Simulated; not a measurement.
The numbers below are computed, except where a source is named.
Cd+, 47 electrons, occupied as [Kr] 4d10 5s1.

Level of theory: scalar-relativistic Kohn-Sham, LDA (Slater exchange, Perdew-Wang correlation), spin-polarised, spherical densities, point nucleus; open shells are filled with parallel spins first (spin-orbit coupling, left out, can overturn this in heavy ions) (a radial shooting solver on a logarithmic mesh with Libxc functionals).

Energy parts (Ry):
part                        energy
total                 -11178.53062
kinetic                11629.15424
electron-nucleus      -27007.85783
Hartree                 4498.14967
exchange-correlation    -297.97669

Orbitals (lengths in bohr, moments of r in powers of bohr; r(90%) holds 90 % of the orbital's charge):
orbital,occ.,eigenvalue (Ry),r(90%),<r^4>,<1/r>,<r>
1s up,1,-1947.885,0.0546,4.077e-06,50.59,0.03043
1s down,1,-1947.883,0.0546,4.077e-06,50.59,0.03043
2s up,1,-289.8029,0.204,0.0007196,11.51,0.1318
2s down,1,-289.8023,0.204,0.0007196,11.51,0.1318
2p up,3,-260.2713,0.187,0.0005156,11.11,0.1149
2p down,3,-260.2706,0.187,0.0005156,11.11,0.1149
3s up,1,-54.50493,0.529,0.03324,4.056,0.3590
3s down,1,-54.50330,0.528,0.03324,4.056,0.3590
3p up,3,-44.81690,0.538,0.03537,3.866,0.3576
3p down,3,-44.81527,0.538,0.03537,3.866,0.3576
3d up,5,-29.60660,0.530,0.03324,3.641,0.3350
3d down,5,-29.60527,0.530,0.03324,3.641,0.3350
4s up,1,-8.43358,1.28,1.157,1.577,0.8788
4s down,1,-8.43082,1.28,1.154,1.577,0.8785
4p up,3,-5.57950,1.42,1.774,1.419,0.9604
4p down,3,-5.57513,1.42,1.761,1.420,0.9593
4d up,5,-1.53062,2.04,7.973,1.057,1.280
4d down,5,-1.51420,2.02,7.583,1.065,1.269
5s up,1,-1.01441,3.86,94.11,0.4880,2.615
5s down,0,-0.95378,3.89,97.87,0.4881,2.625
5p up,0,-0.58205,4.97,258.9,0.3782,3.328
5p down,0,-0.52721,5.17,301.0,0.3693,3.423
6s up,0,-0.24653,9.81,3971,0.1907,6.757
6s down,0,-0.23666,10.1,4463,0.1844,6.963

The highest occupied level is 5s up at -13.802 eV. Summed over all electrons, <r^2> = 38.19 bohr^2, which gives a Langevin (diamagnetic) susceptibility term of -30.2 x 10^-6 cm^3/mol. Spin moment in Bohr magnetons: 1.

The run behind this took 0.25 s on one thread (processor not recorded).
